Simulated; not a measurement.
Species: GeHSBr, charge 0, singlet. GeHSBr (SMILES [SH][Ge][Br]).
B3LYP-D3(BJ)/def2-TZVP minimum from the program:
```
Ge
S 1 2.2516
H 2 1.3470 1 93.25
Br 1 2.3766 2 96.25 3 -180.00
```
Charge 0, spin multiplicity 1.

Total energies in def2-TZVPP, 18 correlated electrons, 33 frozen orbitals. UHF or UKS for unpaired electrons; spin-orbit terms are left out. Correlated methods leave the cores frozen (noble-gas shells, and filled d and f shells in the p block). No relativity. Spin-orbit terms, left out, reach several kcal/mol for Br and I, and more for heavier atoms.

| method | program | energy (Eh) | minus CCSDT(Q) (mEh) |
|---|---|---|---|
| HF | unnamed code | -5045.98481 | 493.17 |
| MP2 | unnamed code | -5046.41366 | 64.32 |
| CCSD | unnamed code | -5046.45235 | 25.63 |
| CCSD(T) | unnamed code | -5046.47520 | 2.78 |
| CCSDT(Q) | unnamed code | -5046.47798 | 0.00 |

Rough core times of the program's runs on a shared machine: CCSD(T) under 20 s, CCSDT(Q) 50 min.
